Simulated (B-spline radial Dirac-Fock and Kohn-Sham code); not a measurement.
Bh⁷⁺: non-radiative channels of the 2p3/2 vacancy

System: Bh⁷⁺, 1s2 2s2 2p6 3s2 3p6 3d10 4s2 4p6 4d10 4f14 5s2 5p6 5d10 5f14 6s2 6p6 (predicted ground configuration).

Method: independent-particle rates on relativistic LDA orbitals of the hole state (multipoles up to L = 3, Coulomb Auger matrix elements, transition energies from Dirac-Fock). Computed with a B-spline atomic structure program. Kinetic energies are configuration averages from the vacuum level; the two-hole energies are estimated from single-hole states.

| transition | kinetic energy (eV) | width (meV) | share (%) |
| --- | --- | --- | --- |
| L3-M1M3 | 8716.0 | 183 | 3.3 |
| L3-M2M3 | 9183.5 | 315 | 5.7 |
| L3-M1M5 | 9788.9 | 100 | 1.8 |
| L3-M2M5 | 10263.8 | 79.3 | 1.4 |
| L3-M3M3 | 11187.9 | 310 | 5.6 |
| L3-M3M4 | 11914.1 | 358 | 6.5 |
| L3-M3M5 | 12280.2 | 412 | 7.5 |
| L3-M4M4 | 12634.9 | 45.7 | 0.8 |
| L3-M4M5 | 12993.1 | 902 | 16.4 |
| L3-M5M5 | 13355.9 | 542 | 9.8 |
| L3-M2N3 | 14022.8 | 57.1 | 1.0 |
| L3-M3N1 | 15221.1 | 51.2 | 0.9 |
| L3-M3N2 | 15449.0 | 79.0 | 1.4 |
| L3-M3N3 | 16021.6 | 138 | 2.5 |
| L3-M3N4 | 16373.5 | 90.0 | 1.6 |
| L3-M3N5 | 16471.2 | 102 | 1.9 |
| L3-M4N3 | 16753.5 | 58.7 | 1.1 |
| L3-M5N3 | 17111.3 | 75.6 | 1.4 |
| L3-M4N5 | 17204.0 | 157 | 2.9 |
| L3-M5N4 | 17464.0 | 190 | 3.4 |
| L3-M5N5 | 17563.0 | 218 | 4.0 |
| L3-M5N6 | 18027.4 | 63.2 | 1.1 |
| L3-M5N7 | 18057.5 | 52.3 | 1.0 |
| L3-M5O5 | 18677.5 | 49.3 | 0.9 |

The listed channels hold 84 % of the non-radiative rate. Summed by principal shells, of 5.51 eV in all: LMM 60.0 %, LMN 28.2 %, LMO 6.6 %, LNN 3.0 %, LNO 1.4 %, LMP 0.5 %.
